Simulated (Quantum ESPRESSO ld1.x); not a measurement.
The numbers below are computed, except where a source is named.
Pa2+, configuration [Rn] 5f2.5 6d0.5 (fractional occupations, a model configuration). Code: ld1.x of Quantum ESPRESSO 7.5. Model: Dirac Kohn-Sham, revPBE, spin-unpolarised, spherical densities, point nucleus; open shells are shared between the two j in proportion to 2j + 1.

Normalised radial functions P(r) = r R(r) (large component), r in bohr:

```
   r/bohr * 6p3/2 (the largest magnitude, 0.802, reaches the edge; | marks zero)
0.0008913                             *
 0.001227                             *
 0.001704                             *
 0.002346                             *
 0.003231                             *
  0.00445                             |*
 0.006128                             |*
 0.008439                             |*
  0.01172                             | *
  0.01613                             |  *
  0.02222                             |    *
   0.0306                             |    *
  0.04214                             |   *
  0.05803                             |*
  0.07991                         *   |
   0.1109                      *      |
   0.1528                         *   |
   0.2104                             |    *
   0.2897                             |         *
    0.399                             |*
   0.5494                *            |
   0.7627                  *          |
     1.05                             |       *
    1.446                             |                         *
    1.992                             |                          *
    2.743                             |               *
    3.778                             |    *
    5.244                             |*
    7.222                             *
    9.946                             *
     13.7                             *
```

6p3/2: eigenvalue -32.015 eV, 4 radial nodes at r = 0.0631, 0.177, 0.409, 0.936 bohr, <r> = 1.93 bohr, 90 % of the charge inside 2.78 bohr.

The calculation behind this took 1.1 s on one thread of Intel Xeon at 2.6 GHz. The host was shared with other jobs, which can slow a run.
